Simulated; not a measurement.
Born–Oppenheimer molecular dynamics of C$_{4}$H$_{8}$OSi (14 atoms, charge 0, multiplicity 1). It starts from a relaxed structure.

Level of theory: RKS PBE0-D4/STO-3G.

* ensemble: NVE (velocity Verlet)
* time step: 1 fs
* steps asked: 250
* starting velocities drawn for: 300 K
* seed: 200673

First frame:

```xyz
14
Properties=species:S:1:pos:R:3
O -2.239 -1.697 1.144
Si -1.581 -1.130 -0.332
C -0.028 -0.144 -0.069
C 0.894 -0.069 0.908
C 1.746 1.001 0.229
C 0.678 0.932 -0.923
H -2.426 -0.845 1.666
H -1.303 -2.316 -1.109
H -2.514 -0.293 -1.065
H 1.019 -0.581 1.869
H 1.802 1.972 0.747
H 2.761 0.691 -0.065
H 0.109 1.862 -1.079
H 1.071 0.586 -1.892
```

Question: How far do the bonds stretch over the last three quarters of this one trajectory? (Pairs bonded in most of those frames.)

Answer: 
```csv
bond,mean (Å),spread (Å),shortest,longest
O1–Si2,1.717,0.031,1.67,1.77
O1–H7,1.018,0.020,0.98,1.05
Si2–C3,1.859,0.024,1.80,1.91
Si2–H8,1.446,0.019,1.41,1.48
Si2–H9,1.452,0.022,1.42,1.49
C3–C4,1.348,0.023,1.31,1.39
C3–C6,1.546,0.034,1.49,1.61
C4–C5,1.528,0.019,1.48,1.57
C4–H10,1.098,0.031,1.05,1.15
C5–C6,1.574,0.020,1.54,1.62
C5–H11,1.103,0.022,1.07,1.14
C5–H12,1.104,0.024,1.07,1.14
C6–H13,1.102,0.006,1.09,1.12
C6–H14,1.102,0.006,1.09,1.11
```

Mean temperature of the second half: 169 K. The conserved energy stayed within 1.1 meV per atom of its start (net change 0.84 meV per atom), so the integration is sound. The temperature averaged 0.56 of the 300 K drawn at the start: a run that starts near a minimum puts about half its kinetic energy into the potential. A run of 0.25 ps of so small a system gives no equilibrium averages. Limits of this set-up: minimal basis.

Run time: 10 min on 1 thread of Arm Neoverse V1, with other jobs on the host, peak memory 0.21 GiB.
